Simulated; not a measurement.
Reactions of CH6AlFSSi, SMILES `F[CH](S)[AlH][SiH3]`.

Computed with an electronic-structure code on PBE0-D4/def2-TZVP structures; ΔE is electronic, products minus reactants. CCSD(T)/CBS is the MP2 limit (def2-TZVPP, def2-QZVPP) plus CCSD(T) − MP2 in def2-TZVPP, frozen cores. This one scheme is used for every species. Double bonds are as drawn, so ΔE can hold a change between cis and trans. For Ge, Se outer-core shells are correlated without core-valence functions, which leaves a few kJ/mol of doubt a bond. Scalar relativity is left out up to krypton. One conformer a species, not always the lowest. Close contacts that the SMILES don't draw, and that count in the energies: Al···S 2.55 Å in `F[CH](S)[AlH][SiH3]`; Al···F 1.99 Å in `F[CH](F)[AlH][SiH3]`; H···Al 2.01 Å in `[AlH2][S][AlH][SiH3]`; N···B 1.92 Å in `B/C=N\BO`.

```tsv
reaction	CCSD/CBS(def2) (eV)	HF/CBS(def2) (eV)
`F[CH](S)[AlH][SiH3]` + H₂ → `FCS` + `[AlH2][SiH3]`	-0.21	-0.66
`F[CH](S)[AlH][SiH3]` → `F[CH]([SiH3])[AlH][SH]`	-1.36	-1.54
`F[CH](S)[AlH][SiH3]` + H₂Se → `FC(S)[SeH]` + `[AlH2][SiH3]`	0.60	0.46
`F[CH](S)[AlH][SiH3]` + H–F → `F[CH](F)[AlH][SiH3]` + H₂S	0.47	0.13
`F[CH](S)[AlH][SiH3]` + `C[SiH2]B[SiH3]` → `[SiH3][BH][AlH][SiH3]` + `C[SiH2]C(F)S`	0.12	-0.01
`F[CH](S)[AlH][SiH3]` + H₂ → `F[CH2][AlH][SiH3]` + H₂S	-0.46	-0.84
`F[CH](S)[AlH][SiH3]` + `[AlH2][SH]` → `[AlH2][S][AlH][SiH3]` + `FCS`	-1.33	-1.35
`F[CH](S)[AlH][SiH3]` + `O[BH][GeH3]` → `[SiH3][AlH][GeH3]` + `OBC(F)S`	-0.53	-0.72
`F[CH](S)[AlH][SiH3]` + `CCCCl` → `[SiH3][AlH][CH2]CCl` + `CC(F)S`	-0.07	-0.22
`F[CH](S)[AlH][SiH3]` + `B/C=N\BO` → `B/C=[N]\[AlH][SiH3]` + `OBC(F)S`	-0.53	-0.50
```

**Question.** Give the CCSD(T)/CBS values in the same order. (An estimate is asked.)

**Answer.** Computed: -0.10, -1.31, 0.63, 0.51, 0.16, -0.35, -1.33, -0.48, -0.03, -0.52 eV.

Largest T1 diagnostic: 0.016, for `B/C=[N]\[AlH][SiH3]`.

Wall times of runs on species here (2 to 13 atoms): PBE0-D4/def2-TZVPP single point (24 runs), 0.05 to 13 s each; MP2/def2-QZVPP single point (18 runs), 7 to 69 s each; PBE0-D4/def2-TZVP relaxation (24 runs), 0.15 s to 2.3 min each; PBE0-D4/def2-TZVP vibrational analysis (18 runs), 0.15 s to 7.1 min each. They ran on 2 to 4 threads of various AMD EPYC, Arm Neoverse and Intel Xeon processors (where recorded). Some hosts were shared, so the times are rough. The program was a development build.
